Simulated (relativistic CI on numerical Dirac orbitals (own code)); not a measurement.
**Inner-shell lines of Mt XCVII**

Method of calculation: Dirac-Coulomb-Breit CI, separate exchange-only KLI orbitals for each configuration, model QED (radiative potential, 1s self-energy scaled to tabulated hydrogen-like ionisation energies), valence Slater integrals scaled by 0.9 (own radial code, finite nucleus).

Configurations in the expansion (outside the closed core 1s2 2s2): 2p6 3s2 3p, 2p5 3s2 3p 3d, 2p5 3s2 3p 4s, 2p5 3s2 3p 4d, 2p5 3s 3p2 4s, 2p6 3s 3p2. Levels of other configurations are missing.

The table holds the strongest lines. The upper levels have an inner-shell vacancy. Auger decay, open to those above the ionisation limit, is not computed, and radiative decays to configurations outside the model are missing too. Absolute energies can be off by a few tenths of a per cent, and at this charge the scaling can make term splittings too narrow, so close lines can change order. LS names give the leading component, which can be well under half, for lower levels too. Brackets number the levels in order of energy.

```tsv
E (eV)	Upper	Lower	A (s⁻¹)	gA (s⁻¹)
21016.2	2p5 3s2 3p 3d 2D_5/2 [47]	2p6 3s2 3p 2P°_3/2 [3]	4.73e+15	2.84e+16
21019.2	2p5 3s2 3p 3d 2P_1/2 [24]	2p6 3s2 3p 2P°_1/2 [1]	1.36e+16	2.72e+16
21026.3	2p5 3s2 3p 3d 2D_3/2 [25]	2p6 3s2 3p 2P°_1/2 [1]	1.35e+16	5.38e+16
21043.5	2p5 3s2 3p 3d 2D_5/2 [49]	2p6 3s2 3p 2P°_3/2 [3]	7.31e+15	4.39e+16
21048.7	2p5 3s2 3p 3d 2P_3/2 [50]	2p6 3s2 3p 2P°_3/2 [3]	1.29e+16	5.15e+16
21053.1	2p5 3s2 3p 3d 2S_1/2 [51]	2p6 3s2 3p 2P°_3/2 [3]	1.23e+16	2.46e+16
27483.3	2p5 3s2 3p 4d 2P_1/2 [74]	2p6 3s2 3p 2P°_1/2 [1]	4.58e+15	9.16e+15
27485.3	2p5 3s2 3p 4d 2D_3/2 [75]	2p6 3s2 3p 2P°_1/2 [1]	4.52e+15	1.81e+16
27504.3	2p5 3s2 3p 4d 2D_5/2 [131]	2p6 3s2 3p 2P°_3/2 [3]	1.86e+15	1.12e+16
27509.5	2p5 3s2 3p 4d 2P_3/2 [132]	2p6 3s2 3p 2P°_3/2 [3]	2.76e+15	1.10e+16
27523.5	2p5 3s2 3p 4d 2D_5/2 [137]	2p6 3s2 3p 2P°_3/2 [3]	1.93e+15	1.16e+16
29865.2	2p5 3s2 3p 3d 2D_3/2 [110]	2p6 3s2 3p 2P°_1/2 [1]	7.63e+15	3.05e+16
29898.7	2p5 3s2 3p 3d 2P_1/2 [118]	2p6 3s2 3p 2P°_1/2 [1]	9.64e+15	1.93e+16
29909.2	2p5 3s2 3p 3d 2P_3/2 [167]	2p6 3s2 3p 2P°_3/2 [3]	8.68e+15	3.47e+16
29917.2	2p5 3s2 3p 3d 2D_5/2 [168]	2p6 3s2 3p 2P°_3/2 [3]	9.32e+15	5.59e+16
29918.4	2p5 3s2 3p 3d 4P_1/2 [169]	2p6 3s2 3p 2P°_3/2 [3]	9.64e+15	1.93e+16
29957.1	2p5 3s2 3p 3d 2D_3/2 [123]	2p6 3s2 3p 2P°_1/2 [1]	1.96e+15	7.84e+15
36646.3	2p5 3s2 3p 4d 2D_3/2 [185]	2p6 3s2 3p 2P°_1/2 [1]	2.28e+15	9.12e+15
36699.6	2p5 3s2 3p 4d 2P_3/2 [214]	2p6 3s2 3p 2P°_3/2 [3]	3.28e+15	1.31e+16
36704.6	2p5 3s2 3p 4d 2D_5/2 [216]	2p6 3s2 3p 2P°_3/2 [3]	3.56e+15	2.14e+16
```

Timing: the calculation behind this took 0.43 s on one thread (processor not recorded).
